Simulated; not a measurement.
Reactions of `Cl[Si](Cl)(I)I`.

Isolated molecules relaxed with PBE0-D4/def2-TZVP; ΔE leaves out vibrations. CCSD(T)/CBS is the MP2 limit (def2-TZVPP, def2-QZVPP) plus CCSD(T) − MP2 in def2-TZVPP, frozen cores. This one scheme is used for every species, atoms too. Functionals use def2-TZVPP. B3LYP here is the variant with VWN-RPA as its local correlation; programs differ in this. No spin–orbit coupling; open shells (•) take unrestricted orbitals. Spin–orbit coupling would lower the free atoms: a little for Cl, Si; strongly for I. Elements past krypton have def2 core potentials. Bonds to I are less sure, by a few kJ/mol each and by 10 to 20 or more in all where they break to atoms, as the def2 sets lack core-valence functions.

```csv
reaction,CCSD(T)/CBS(def2) (kJ/mol)
`Cl[Si](Cl)(I)I` + H–F → `F[Si](Cl)(Cl)I` + HI,-54
`Cl[Si](Cl)(I)I` → `Cl[Si]Cl` + I₂,?
`Cl[Si](Cl)(I)I` + H₂ → `Cl[SiH](Cl)I` + HI,60
`Cl[Si](Cl)(I)I` + HCl → `Cl[Si](Cl)(Cl)I` + HI,?
`Cl[Si](Cl)(I)I` + CH₄ → `C[Si](Cl)(Cl)I` + HI,68
`Cl[Si](Cl)(I)I` → 2 Cl• + 2 I• + Si•,1382
`Cl[Si](Cl)(I)I` → I• + `Cl[Si](Cl)I`•,339
```

Q: Fill in the missing values. (Best estimate.)

A: The calculation gave: `Cl[Si](Cl)(I)I` → `Cl[Si]Cl` + I₂: +299.1 kJ/mol; `Cl[Si](Cl)(I)I` + HCl → `Cl[Si](Cl)(Cl)I` + HI: -9.5 kJ/mol.

Largest T1 diagnostic: 0.013, for `Cl[Si]Cl`.

Wall times of runs on species here (2 to 8 atoms): PBE0-D4/def2-TZVPP single point (13 runs), 0.05 to 4.8 s each; MP2/def2-QZVPP single point (6 runs), 3.4 to 17 s each. They ran on 2 to 4 threads of various AMD EPYC, Arm Neoverse and Intel Xeon processors (where recorded). Some hosts were shared with other jobs. The program was a development build.
